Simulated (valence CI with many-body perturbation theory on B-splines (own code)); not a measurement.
The numbers below are computed, except where a source is named.
## Run record, Ds⁷⁸⁺

Level of theory: relativistic CI+MBPT: four valence electrons over a frozen Dirac-Fock core [Ar] 3d10, a basis of 6 s, 6 p, 5 d, 3 f, 1 g functions for each j, with the one-electron correlation potential Σ1 (screened to all orders), the two-electron term Σ2, the three-electron term Σ3, Breit, model QED; selected single and double excitations, second order for the rest, scaled by the run's own slope (own B-spline code, finite nucleus).

Command, and the settings that its task file holds:

```sh
python run_cv.py task.json out
```

```
atom Ds  Z=110  mass_number=282  rms_radius_fm=6.0522
core [Ar] 3d10
valence 4s2 4p2
avg = 1
basis = S
breit = 1
cap = 10000
capref = 1200
cscale = 1
de = 0.0
dress = 0
eps = 2e-08
extrap = 1
h = 0.27
hh = 1
l2 = 3
lcore = 6
maxit = 60
n2 = 5
natural = 1
nlev = 21
nno = [3, 3, 3, 2, 1]
nroot = 26
nsp = [3, 3, 2, 1, 0]
pt2 = 1
qed = 1
rpa = 1
s1 = 2
s2 = 1
s3 = 1
screen = 1
tol = 2e-05
whole = 1
```

It took 24 s on 1 thread of Arm Neoverse V2 (shared host).

Log. The first blocks belong to the next ion, which gives the ionisation energy. Fields: 2J, parity (1 odd), roots, reference size, generating configurations, candidates as configurations/state functions, variational space P, stored matrix elements, Davidson steps; e2 is the range of second-order energies in hartree. The first line gives the box (bohr), its intervals, the orbitals and the steps of their self-consistent field. Window is the range of levels sought, series limit the energy at which the first omitted orbital would enter, core excitation an estimate of the first excitation out of the core, left out the lowest levels not solved, and shifts from estimates the range by which levels moved from their first estimate, all in cm⁻¹.

```
rmax 1.5 intervals 54 orbitals 36 references ['4s2 4p2', '4s2 4p 4d', '4s 4p3', '4s2 4p 4f', '4s2 4d2'] scf 3 t 1.0
2J=1 par=1 roots 2 ref 23 generators 2 cand 661/951 P 532/798 nnz 0 it 0
2J=1 par=1 roots 2 ref 23 generators 4 cand 628/914 P 630/928 nnz 0 it 0
   second order: generators 9 cand 740/1119 e2 -0.00000 -0.00000
reference levels 428, estimated 135, window 15114242 1/cm; series limit 29661662, core excitation 31765710
2J=0 par=0 roots 3 ref 22 generators 8 cand 1544/2585 P 1770/2737 nnz 6.5e+05 it 3
2J=0 par=0 roots 3 ref 22 generators 9 cand 1410/2369 P 1961/3088 nnz 8.1e+05 it 4
   second order: generators 18 cand 3402/6639 e2 -0.00002 -0.00000
2J=2 par=0 roots 3 ref 35 generators 4 cand 2061/8477 P 1134/3549 nnz 1.5e+06 it 4
2J=2 par=0 roots 3 ref 35 generators 8 cand 3263/15454 P 1825/6412 nnz 4.6e+06 it 4
   second order: generators 12 cand 3050/14770 e2 -0.00001 -0.00001
2J=4 par=0 roots 6 ref 55 generators 9 cand 3281/16661 P 1202/3574 nnz 1.3e+06 it 4
2J=4 par=0 roots 6 ref 55 generators 16 cand 4618/28219 P 2522/9999 nnz 8.8e+06 it 5
   second order: generators 32 cand 4633/32342 e2 -0.00005 -0.00001
2J=4 par=1 roots 7 ref 57 generators 9 cand 3309/17934 P 1087/3578 nnz 1.4e+06 it 5
2J=4 par=1 roots 7 ref 57 generators 17 cand 4678/28757 P 2478/9997 nnz 8.8e+06 it 8
   second order: generators 27 cand 4658/33002 e2 -0.00003 -0.00001
2J=2 par=1 roots 5 ref 44 generators 7 cand 2322/9033 P 1277/3559 nnz 1.3e+06 it 5
2J=2 par=1 roots 5 ref 44 generators 17 cand 3917/18644 P 2226/7043 nnz 4.6e+06 it 5
   second order: generators 21 cand 3633/18939 e2 -0.00002 -0.00001
2J=6 par=1 roots 5 ref 53 generators 7 cand 3405/18516 P 1119/3568 nnz 1.3e+06 it 4
2J=6 par=1 roots 5 ref 53 generators 15 cand 4289/27578 P 2419/9995 nnz 8.5e+06 it 5
   second order: generators 30 cand 5203/39138 e2 -0.00005 -0.00002
2J=6 par=0 roots 4 ref 40 generators 6 cand 3444/20432 P 981/3554 nnz 1.4e+06 it 4
2J=6 par=0 roots 4 ref 40 generators 12 cand 4426/31125 P 2216/9993 nnz 9e+06 it 5
   second order: generators 25 cand 5124/39001 e2 -0.00007 -0.00002
2J=8 par=0 roots 2 ref 31 generators 4 cand 2547/15187 P 1098/3534 nnz 1.3e+06 it 4
2J=8 par=0 roots 2 ref 31 generators 9 cand 3765/24153 P 1921/7721 nnz 5.8e+06 it 5
   second order: generators 18 cand 4270/30687 e2 -0.00004 -0.00002
2J=8 par=1 roots 2 ref 37 generators 3 cand 1838/9591 P 977/3551 nnz 1.4e+06 it 4
2J=8 par=1 roots 2 ref 37 generators 7 cand 3322/20134 P 1600/6628 nnz 4.7e+06 it 5
   second order: generators 14 cand 4320/28105 e2 -0.00002 -0.00002
2J=0 par=1 roots 2 ref 16 generators 4 cand 1311/2042 P 1840/2883 nnz 7.5e+05 it 4
2J=0 par=1 roots 2 ref 16 generators 9 cand 2444/4669 P 2004/3140 nnz 8.4e+05 it 4
   second order: generators 13 cand 2871/5333 e2 -0.00001 -0.00001
left out: unestimated 21903918, estimated 17465887, shifts from estimates -1 to 72
operators 1.6
```

The Davidson iterations converged. The settings are bad on purpose, so the numbers may not be properties of the ion.

The last digits are not significant, and no measured levels were compared; by estimate large intervals hold to a few tenths of a per cent, small ones and those within an open d or f shell to about a per cent.

* Valence energy: -1102.521 hartree
* Ionisation energy: 7239.9 eV (NIST: 7230 ± 120 eV (theoretical))
* Reference configurations for the orbitals: 4s2 4p2, 4s2 4p 4d, 4s 4p3, 4s2 4p 4f, 4s2 4d2
* Radial orbitals: 36
* Box radius: 1.451 bohr
* Largest variational space: 9999
* Lowest levels: (4s^2 4p1/2^2) J=0 0.00, (4s^2 4p1/2 4p3/2) J=1 62.53, (4s^2 4p1/2 4p3/2) J=2 63.03, (4s 4p1/2^2 4p3/2) J=2 77.55, (4s 4p1/2^2 4p3/2) J=1 79.31, (4s^2 4p1/2 4d3/2) J=2 83.58, (4s^2 4p1/2 4d3/2) J=1 86.12, (4s^2 4p1/2 4d5/2) J=2 96.37, (4s^2 4p1/2 4d5/2) J=3 96.55, (4s 4p1/2^2 4d3/2) J=1 98.76, (4s 4p1/2^2 4d3/2) J=2 99.32, (4s 4p1/2^2 4d5/2) J=3 111.23, (4s 4p1/2^2 4d5/2) J=2 112.27, (4s^2 4p1/2 4f5/2) J=3 118.50 Ry

Levels are named by their leading jj configuration (3d3/2^4 stands for four electrons in 3d with j = 3/2), which in mixed levels can hold well under half, so a name can repeat and another be missing.
